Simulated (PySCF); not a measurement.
PySCF input (M06-2X/def2-TZVPD):

```python
from pyscf import gto, scf, dft

mol = gto.M(
    atom='''
    C     1.78840634   -0.24583356   -0.45933702
    C     0.68480763   -0.26612590    0.29980471
    C    -0.53874616    0.41479298   -0.22568568
    O    -1.71505381   -0.01282462    0.51458474
    H     1.85992656    0.23012145   -1.45842258
    H     2.72449023   -0.71108613   -0.13973437
    H    -0.74419510    0.20963982   -1.29238547
    H    -0.44992986    1.50808151   -0.11222288
    H    -1.27666818   -0.55116092    1.19739522
    ''',
    basis='def2-tzvpd',
    charge=-1,
    spin=0,
    verbose=4,
)

mf = dft.RKS(mol, xc='m062x').density_fit(auxbasis='def2-universal-jkfit')
mf.grids.level = 4
mf.conv_tol = 1e-9
mf.max_cycle = 100
mf.max_memory = 1500
mf.kernel()
if not mf.converged:
    mf = mf.newton()
    mf.kernel(mf.make_rdm1())
mf.analyze()
```

End of the output:

```
Extra cycle  E= -192.467720980763  delta_E= -8.53e-12  |g|= 2.99e-06  |ddm|= 9.02e-05
converged SCF energy = -192.467720980763
**** SCF Summaries ****
Total Energy =                        -192.467720980762579
Nuclear Repulsion Energy =             107.862800720723484
One-electron Energy =                 -480.571804178923458
Two-electron Energy =                  180.241282477437409
Two-electron Coulomb Energy =          207.023158717130883
DFT Exchange-Correlation Energy =      -26.781876239693474
HOMO-LUMO gap [eV] =                     5.275455686707542
**** MO energy ****
MO #1   energy= -19.4290179260854  occ= 2
MO #2   energy= -10.3850834318407  occ= 2
MO #3   energy= -10.3152316587621  occ= 2
MO #4   energy= -10.2970638890247  occ= 2
MO #5   energy= -0.940278833829737 occ= 2
MO #6   energy= -0.647969245357878 occ= 2
MO #7   energy= -0.547615449151095 occ= 2
MO #8   energy= -0.418885934478777 occ= 2
MO #9   energy= -0.333542160446583 occ= 2
MO #10  energy= -0.323750202514093 occ= 2
MO #11  energy= -0.310361293147674 occ= 2
MO #12  energy= -0.272317344274565 occ= 2
MO #13  energy= -0.201707629843067 occ= 2
MO #14  energy= -0.167651658651252 occ= 2
MO #15  energy= -0.0929708590038558 occ= 2
MO #16  energy= -0.0335905874754054 occ= 2
MO #17  energy= 0.160278834788869  occ= 0
MO #18  energy= 0.168747733128313  occ= 0
MO #19  energy= 0.188482220938054  occ= 0
MO #20  energy= 0.200760185511947  occ= 0
MO #21  energy= 0.216001406930026  occ= 0
MO #22  energy= 0.224459776271268  occ= 0
MO #23  energy= 0.233422371028765  occ= 0
MO #24  energy= 0.259981727294456  occ= 0
MO #25  energy= 0.273238679667246  occ= 0
MO #26  energy= 0.279581113931275  occ= 0
MO #27  energy= 0.297893241401348  occ= 0
MO #28  energy= 0.318125864808815  occ= 0
MO #29  energy= 0.331735618567188  occ= 0
MO #30  energy= 0.347412030297407  occ= 0
MO #31  energy= 0.358882449718382  occ= 0
MO #32  energy= 0.366362927275089  occ= 0
MO #33  energy= 0.375040671244551  occ= 0
MO #34  energy= 0.392213177665153  occ= 0
MO #35  energy= 0.394649842061499  occ= 0
MO #36  energy= 0.404021448973144  occ= 0
MO #37  energy= 0.41314689608334   occ= 0
MO #38  energy= 0.42783877901617   occ= 0
MO #39  energy= 0.436169838386708  occ= 0
MO #40  energy= 0.445019493992814  occ= 0
MO #41  energy= 0.453655053237787  occ= 0
MO #42  energy= 0.465190280371453  occ= 0
MO #43  energy= 0.468090297735226  occ= 0
MO #44  energy= 0.477451782963353  occ= 0
MO #45  energy= 0.483599489186955  occ= 0
MO #46  energy= 0.491710347405833  occ= 0
MO #47  energy= 0.49653417987216   occ= 0
MO #48  energy= 0.514579434801572  occ= 0
MO #49  energy= 0.523105141453146  occ= 0
MO #50  energy= 0.533964060648735  occ= 0
MO #51  energy= 0.5399316589357    occ= 0
MO #52  energy= 0.541580359686689  occ= 0
MO #53  energy= 0.566080824387289  occ= 0
MO #54  energy= 0.571488568679948  occ= 0
MO #55  energy= 0.579609832275037  occ= 0
MO #56  energy= 0.595788521753188  occ= 0
MO #57  energy= 0.603410307151126  occ= 0
MO #58  energy= 0.609709891739769  occ= 0
MO #59  energy= 0.624460515656016  occ= 0
MO #60  energy= 0.632894714240572  occ= 0
MO #61  energy= 0.653051213428615  occ= 0
MO #62  energy= 0.680761595920767  occ= 0
MO #63  energy= 0.686097360649342  occ= 0
MO #64  energy= 0.705571475197528  occ= 0
MO #65  energy= 0.714510687727831  occ= 0
MO #66  energy= 0.748415855394478  occ= 0
MO #67  energy= 0.755660128531449  occ= 0
MO #68  energy= 0.777497537442767  occ= 0
MO #69  energy= 0.78603502435736   occ= 0
MO #70  energy= 0.796121501144449  occ= 0
MO #71  energy= 0.806401745970615  occ= 0
MO #72  energy= 0.81527111596918   occ= 0
MO #73  energy= 0.816391007175385  occ= 0
MO #74  energy= 0.84059456697269   occ= 0
MO #75  energy= 0.879178297432391  occ= 0
MO #76  energy= 0.892424198980492  occ= 0
MO #77  energy= 0.912194814598697  occ= 0
MO #78  energy= 0.916975166858762  occ= 0
MO #79  energy= 0.923603433741702  occ= 0
MO #80  energy= 0.936883983518061  occ= 0
MO #81  energy= 0.970561603811843  occ= 0
MO #82  energy= 0.98079636273327   occ= 0
MO #83  energy= 1.00083759667776   occ= 0
MO #84  energy= 1.02082570784565   occ= 0
MO #85  energy= 1.0879579820238    occ= 0
MO #86  energy= 1.11534737984776   occ= 0
MO #87  energy= 1.12776016083338   occ= 0
MO #88  energy= 1.15560783000548   occ= 0
MO #89  energy= 1.17869870507035   occ= 0
MO #90  energy= 1.21571376583266   occ= 0
MO #91  energy= 1.25319927630282   occ= 0
MO #92  energy= 1.28460372694739   occ= 0
MO #93  energy= 1.30842248538276   occ= 0
MO #94  energy= 1.3548846920465    occ= 0
MO #95  energy= 1.38757661798874   occ= 0
MO #96  energy= 1.40049912748281   occ= 0
MO #97  energy= 1.44520883379798   occ= 0
MO #98  energy= 1.45760696938368   occ= 0
MO #99  energy= 1.51651464320314   occ= 0
MO #100 energy= 1.5463739526904    occ= 0
MO #101 energy= 1.56415164504029   occ= 0
MO #102 energy= 1.65845599079658   occ= 0
MO #103 energy= 1.71646957464316   occ= 0
MO #104 energy= 1.81766148599046   occ= 0
MO #105 energy= 1.89691951601719   occ= 0
MO #106 energy= 1.90887496909602   occ= 0
MO #107 energy= 1.91951213818011   occ= 0
[...]
```

It need not be the lowest isomer of its formula. Whether it binds its extra electron was not tested at this geometry.
